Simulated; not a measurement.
Trend from Ac3+ to Lr3+: ionisation energy by Delta-SCF between NIST ground configurations, and size. All-electron calculation, Dirac Kohn-Sham, BLYP, spin-unpolarised, spherical densities, point nucleus; open shells are shared between the two j in proportion to 2j + 1. Program: a radial shooting solver on a logarithmic mesh with Libxc functionals.

| species | configuration | configuration of the ion | IE (eV) | NIST (eV) | kind | -e(HOMO) (eV) | outermost | <r> outermost (bohr) | r at 0.001 e/bohr^3 (bohr) |
|---|---|---|---|---|---|---|---|---|---|
| Ac3+ | [Rn] | [Hg] 6p5 | 47.074 | 45 | semi-emp. | 39.112 (6p3/2) | 6p3/2 | 1.99 | 3.71 |
| Th3+ | [Rn] 5f1 | [Rn] | 28.819 | 28.65 | exp. | 22.050 (5f7/2) | 6p3/2 | 1.94 | 3.70 |
| Pa3+ | [Rn] 5f2 | [Rn] 5f1 | 30.559 | 30.9 | semi-emp. | 23.560 (5f7/2) | 6p3/2 | 1.89 | 3.67 |
| U3+ | [Rn] 5f3 | [Rn] 5f2 | 32.172 | 37 | exp. | 24.941 (5f7/2) | 6p3/2 | 1.85 | 3.63 |
| Np3+ | [Rn] 5f4 | [Rn] 5f3 | 33.683 | 33.8 | semi-emp. | 26.220 (5f7/2) | 6p3/2 | 1.81 | 3.59 |
| Pu3+ | [Rn] 5f5 | [Rn] 5f4 | 35.112 | 35.0 | semi-emp. | 27.418 (5f7/2) | 6p3/2 | 1.78 | 3.55 |
| Am3+ | [Rn] 5f6 | [Rn] 5f5 | 36.469 | 36.8 | semi-emp. | 28.547 (5f7/2) | 6p3/2 | 1.75 | 3.51 |
| Cm3+ | [Rn] 5f7 | [Rn] 5f6 | 37.765 | 37.7 | semi-emp. | 29.615 (5f7/2) | 6p3/2 | 1.72 | 3.48 |
| Bk3+ | [Rn] 5f8 | [Rn] 5f7 | 39.005 | 36.0 | semi-emp. | 30.628 (5f7/2) | 6p3/2 | 1.70 | 3.44 |
| Cf3+ | [Rn] 5f9 | [Rn] 5f8 | 40.195 | 37.7 | semi-emp. | 31.592 (5f7/2) | 6p3/2 | 1.67 | 3.41 |
| Es3+ | [Rn] 5f10 | [Rn] 5f9 | 41.339 | 38.8 | semi-emp. | 32.510 (5f7/2) | 6p3/2 | 1.65 | 3.37 |
| Fm3+ | [Rn] 5f11 | [Rn] 5f10 | 42.441 | 39.3 | semi-emp. | 33.385 (5f7/2) | 6p3/2 | 1.62 | 3.34 |
| Md3+ | [Rn] 5f12 | [Rn] 5f11 | 43.502 | 40.0 | semi-emp. | 34.219 (5f7/2) | 6p3/2 | 1.60 | 3.31 |
| No3+ | [Rn] 5f13 | [Rn] 5f12 | 44.525 | 41.5 | semi-emp. | 35.015 (5f7/2) | 6p3/2 | 1.58 | 3.28 |
| Lr3+ | [Rn] 5f14 | [Rn] 5f13 | 45.511 | 43.6 | semi-emp. | 35.774 (5f7/2) | 6p3/2 | 1.56 | 3.25 |

Reference values: NIST Atomic Spectra Database (exp. = measured, semi-emp. = semi-empirical, theory = theoretical value adopted there). Spin polarisation and multiplet splitting are left out, so open shells lie too high by an amount that depends on their filling. Sharing an open shell by 2j + 1 raises it above the true ground level by a part of the spin-orbit splitting, which enters the differences from NIST.

Beside tabulated values, note that spin-unpolarised runs miss the spin-polarisation part of the exchange energy of open shells.

Cost: 30 timed runs behind this took 0.21 to 0.25 s of wall time each (median 0.23 s), on one thread (processor not recorded).
